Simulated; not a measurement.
Relaxation of a periodic cell of 36 atoms, H3C2N (contents 6 CH3CN, density as packed 0.98 g/cm³ with natural masses), to a largest force component of 0.3 eV/Å in at most 15 steps.

Level of theory: DFT PBE-D3(BJ), scalar-relativistic, plane waves, PAW. Settings: accuracy low, cutoff 420 eV, k mesh 1x1x1, fermi-dirac smearing 0.05 eV, no spin polarisation.

```xyz
36
Lattice="7.4746 0.0000 0.0000 0.0000 7.4746 0.0000 0.0000 0.0000 7.4746" Properties=species:S:1:pos:R:3
C 3.876 4.651 1.235
C 4.323 6.041 1.274
N 4.684 7.162 1.306
H 3.057 4.500 1.941
H 3.527 4.397 0.232
H 4.698 3.984 1.501
C 7.367 5.084 4.442
C 6.151 5.571 5.089
N 5.170 5.963 5.610
H 7.374 5.372 3.389
H 8.247 5.510 4.929
H 7.419 3.996 4.510
C 0.361 0.659 5.658
C 0.972 1.879 6.178
N 1.465 2.864 6.597
H -0.335 0.900 4.852
H 1.131 -0.011 5.269
H -0.185 0.144 6.452
C 2.007 2.244 2.420
C 2.667 3.018 3.469
N 3.199 3.642 4.314
H 2.266 2.644 1.438
H 2.323 1.200 2.469
H 0.924 2.290 2.545
C -0.312 6.055 0.734
C 0.864 6.920 0.682
N 1.813 7.617 0.641
H -0.055 5.051 0.391
H -0.687 5.992 1.757
H -1.100 6.455 0.093
C 5.161 1.829 5.881
C 5.036 1.085 4.630
N 4.935 0.484 3.621
H 5.748 2.736 5.721
H 4.174 2.109 6.252
H 5.659 1.216 6.634
```

Where does it end, and by what steps?

The run ended unconverged. Limits of this set-up: coarse k mesh, low accuracy level. After 14 steps the energy has fallen by 2.345 eV; N33 moved furthest, 2.07 Å.

| step | energy less start (eV) | largest force component (eV/Å) | accepted |
| --- | --- | --- | --- |
| 0 | 0.0000 | 2.108 | yes |
| 1 | -0.7664 | 0.526 | yes |
| 2 | -1.2210 | 0.634 | yes |
| 3 | -1.4661 | 1.176 | yes |
| 4 | -1.5857 | 0.711 | yes |
| 5 | -1.7038 | 0.495 | yes |
| 6 | -1.7850 | 0.564 | yes |
| 7 | -1.8809 | 0.597 | yes |
| 8 | -1.9669 | 0.637 | yes |
| 9 | -2.0359 | 0.769 | yes |
| 10 | -2.1040 | 0.946 | yes |
| 11 | -2.1688 | 1.033 | yes |
| 12 | -2.2318 | 0.951 | yes |
| 13 | -2.2875 | 0.650 | yes |
| 14 | -2.3449 | 0.636 | yes |

```xyz
36
Lattice="7.4746 0.0000 0.0000 0.0000 7.4746 0.0000 0.0000 0.0000 7.4746" Properties=species:S:1:pos:R:3
C 3.400 5.291 0.748
C 4.135 6.524 0.938
N 4.741 7.505 1.102
H 2.565 5.257 1.455
H 3.019 5.222 -0.278
H 4.050 4.427 0.945
C 7.368 5.173 4.465
C 6.164 5.779 4.991
N 5.203 6.255 5.440
H 7.857 5.842 3.750
H 8.076 4.939 5.267
H 7.128 4.225 3.966
C 1.161 0.645 5.627
C 1.319 1.907 6.312
N 1.449 2.931 6.847
H 0.882 0.829 4.582
H 2.089 0.061 5.674
H 0.354 0.079 6.108
C 2.341 1.944 2.441
C 2.575 3.095 3.280
N 2.757 4.033 3.945
H 2.469 2.216 1.385
H 3.052 1.142 2.674
H 1.313 1.578 2.550
C -0.681 4.760 0.989
C 0.116 5.963 1.120
N 0.767 6.929 1.206
H -0.029 3.884 0.863
H -1.323 4.628 1.871
H -1.313 4.865 0.099
C 4.901 2.244 6.051
C 5.616 2.128 4.797
N 6.227 2.085 3.805
H 5.429 2.961 6.697
H 3.889 2.631 5.866
H 4.855 1.277 6.579
```

The run took 52 s on 1 thread of Arm Neoverse V1 (shared host), peak memory 0.41 GiB.
